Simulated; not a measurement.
Task: All-electron atom: Ra V in [Hg] 6p3 7p1 (not the ground configuration). All-electron calculation, Dirac Kohn-Sham, PBE, spin-unpolarised, spherical densities, point nucleus; open shells fill j = l - 1/2 first. Program: a radial shooting solver on a logarithmic mesh with Libxc functionals. Some entries of the table are withheld. Estimate them.

orbital,occ.,eigenvalue (eV),<r> (bohr),<r^2> (bohr^2)
1s1/2,2,-104066.1,0.01455,0.0002958
2s1/2,2,-19138.99,0.06041,0.004392
2p1/2,2,-18425.26,0.04920,0.003055
2p3/2,4,-15348.54,0.05890,0.004227
3s1/2,2,-4778.214,0.1571,0.02841
3p1/2,2,-4455.280,0.1480,0.02565
3p3/2,4,-3754.876,0.1655,0.03185
3d3/2,4,-3237.019,0.1431,0.02405
3d5/2,6,-3091.860,0.1484,0.02571
4s1/2,2,-1203.923,0.3436,0.1334
4p1/2,2,-1060.669,(1),0.1340
4p3/2,4,-882.3475,(2),0.1628
4d3/2,4,-652.3069,0.3778,0.1647
4d5/2,6,-619.1982,0.3888,0.1741
4f5/2,6,-318.1139,0.3849,0.1747
4f7/2,8,-309.8799,0.3905,0.1798
5s1/2,2,-283.2610,0.7318,0.5988
5p1/2,2,-230.0315,(3),0.6616
5p3/2,4,-190.8342,(4),0.8075
5d3/2,4,-113.6265,0.9729,1.076
5d5/2,6,-108.0118,1.002,1.142
6s1/2,2,-73.5645,1.609,2.878
6p1/2,2,-58.2607,1.780,3.535
6p3/2,1,-51.2213,1.962,4.291
7p1/2,1,-24.7774,3.674,14.94
7p3/2,0,-22.9137,3.939,17.17

Result: 
(1) 4p1/2 <r> (bohr): 0.3429
(2) 4p3/2 <r> (bohr): 0.3785
(3) 5p1/2 <r> (bohr): 0.7674
(4) 5p3/2 <r> (bohr): 0.8480

The calculation behind this took 0.2 s on one thread (processor not recorded).
